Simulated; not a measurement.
Ln(CH2SiH3)3: gap (eV) at several levels, gas phase, relaxed structures. Core potentials for Ce, Dy, Er, Gd, Ho, Nd, Pr, Sm, Tb, Tm, Yb in the def2 sets, no spin–orbit coupling. HOMO and LUMO are taken over both spins. With an open 4f shell the SCF may have ended above the lowest state. A dash marks a value that wasn't run or was left out as unsound. The structures are stationary points that may keep the symmetry of their start. Remarks come from the PBE and PBE0 runs and from stability tests at other levels; not every state was tested.

| species | state | geometry | PBE-D4/def2-SVP | PBE-D4/def2-TZVP | r2SCAN-D4/def2-TZVP | PBE0-D4/def2-SVP | PBE0-D4/def2-TZVP | remarks |
| --- | --- | --- | --- | --- | --- | --- | --- | --- |
| Ce(CH2SiH3)3 (C3H15CeSi3) | doublet | r2SCAN-D4/def2-SVP | 0.54 | 0.54 | 1.13 | 4.93 | 4.93 | – |
| Pr(CH2SiH3)3 (C3H15PrSi3) | triplet | r2SCAN-D4/def2-SVP | 0.61 | 0.62 | 1.39 | 4.90 | 4.84 | – |
| Nd(CH2SiH3)3 (C3H15NdSi3) | quartet | r2SCAN-D4/def2-SVP | 1.04 | 1.12 | 2.02 | 4.35 | 4.65 | – |
| Sm(CH2SiH3)3 (C3H15Si3Sm) | sextet | PBE0-D4/def2-SVP | – | 0.28 | 0.81 | 2.95 | 3.15 | spin-contaminated (⟨S²⟩ up to 9.07) |
| Gd(CH2SiH3)3 (C3H15GdSi3) | octet | r2SCAN-D4/def2-SVP | 2.09 | 2.05 | 3.48 | 5.04 | 4.99 | – |
| Tb(CH2SiH3)3 (C3H15Si3Tb) | septet | r2SCAN-D4/def2-SVP | 0.84 | 0.86 | 1.79 | 5.07 | 5.00 | – |
| Dy(CH2SiH3)3 (C3H15DySi3) | sextet | PBE-D4/def2-SVP | 0.69 | 0.68 | 1.69 | 5.18 | 5.14 | – |
| Ho(CH2SiH3)3 (C3H15HoSi3) | quintet | PBE-D4/def2-SVP | 0.98 | 0.94 | 2.50 | 5.22 | 5.18 | – |
| Er(CH2SiH3)3 (C3H15ErSi3) | quartet | PBE-D4/def2-SVP | 0.86 | 0.83 | 2.47 | 5.14 | 5.11 | – |
| Tm(CH2SiH3)3 (C3H15Si3Tm) | triplet | PBE-D4/def2-SVP | 0.53 | 0.52 | 0.93 | 3.52 | 3.53 | – |
| Yb(CH2SiH3)3 (C3H15Si3Yb) | doublet | r2SCAN-D4/def2-SVP | 0.16 | 0.17 | 0.71 | 2.80 | 2.94 | – |

Over the 10 species that have every level, the mean is 0.83 at PBE-D4/def2-SVP, 0.83 at PBE-D4/def2-TZVP, 1.81 at r2SCAN-D4/def2-TZVP, 4.62 at PBE0-D4/def2-SVP, 4.63 at PBE0-D4/def2-TZVP. Orbital gaps grow with the share of exact exchange and aren't one observable across functionals.

Cost: 71 timed runs behind this (inputs of 22 atoms) needed 3.9 s to 74 min of wall time each (median 2.7 min), on 4 to 6 threads of various AMD EPYC, Arm Neoverse and Intel Xeon processors. For example: PBE-D4/def2-SVP single point (11 runs), 3.9 to 92 s each; PBE0-D4/def2-SVP single point (11 runs), 7 s to 3.4 min each; r2SCAN-D4/def2-TZVP single point (11 runs), 13 s to 14 min each; r2SCAN-D4/def2-SVP relaxation (6 runs), 2.8 to 74 min each. This isn't a like-for-like benchmark. The hosts were shared with other jobs. The program was a development build.
